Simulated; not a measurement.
The numbers below are computed, except where a source is named.
Numerical settings for the fermium ion Fm2+, [Rn] 5f12. Code: a radial shooting solver on a logarithmic mesh with Libxc functionals. Model: scalar-relativistic Kohn-Sham, PBE, spin-polarised, spherical densities, finite nucleus; open shells are filled with parallel spins first (spin-orbit coupling, left out, can overturn this in heavy ions); Fermi nuclear charge, rms radius 5.89 fm (estimated from 0.836 A^(1/3) + 0.57 fm). The defaults (mesh step 0.008 in ln r, mesh end at 40 bohr or more with all orbitals vanishing there, Anderson mixing 0.5 over 9 steps, residual threshold near 1e-9 with the energy settled to 1e-9 hartree or 1e-11 of itself, here a cap of 89 iterations) give E = -34692.047 hartree and 5f at -19.094 eV in 16 iterations. Run on one thread of a shared host, so times are rough (Arm Neoverse V2): 0.34 s of CPU time, 0.34 s wall, 16 iterations on 2299 mesh points. Changes against that run (0 stands for a change within the tolerance of the run):

setting,iterations,converged,E (mhartree),e(5f) (meV),CPU (s)
mesh step in ln r 0.005,17,yes,0,0,0.55
mesh step in ln r 0.2,4,no,diverged,-,0.03
mesh step in ln r 0.003,17,yes,0,0,0.91
mesh end (bohr) 3,15,yes,+707,+7.23e+03,0.29
mesh end (bohr) 2,13,level above zero,+1.07e+04,+4.45e+04,0.24
residual threshold 0.1,11,yes,-0.00107,+4.36,0.26
residual threshold 1e-05,12,yes,0,+0.592,0.28
mixing 1.5,17,yes,0,0,0.36
"linear mixing, mixing 0.8",89,no,+2.99e+04,-1.63e+05,3.2
"linear mixing, mixing 0.05",89,no,-33.1,-131,1.9
mixing history 20,22,yes,0,0,0.43
iteration cap 8,8,no,+0.0546,-57.9,0.2

Settled on a wrong energy, with an occupied level pushed above zero by the early mesh end: mesh end (bohr) 2 (+10.7 hartree). Apart from these: settings that end as converged yet miss the energy by more than 1 mhartree: mesh end (bohr) 3 (+0.707 hartree). A mesh that ends early acts as a hard wall.
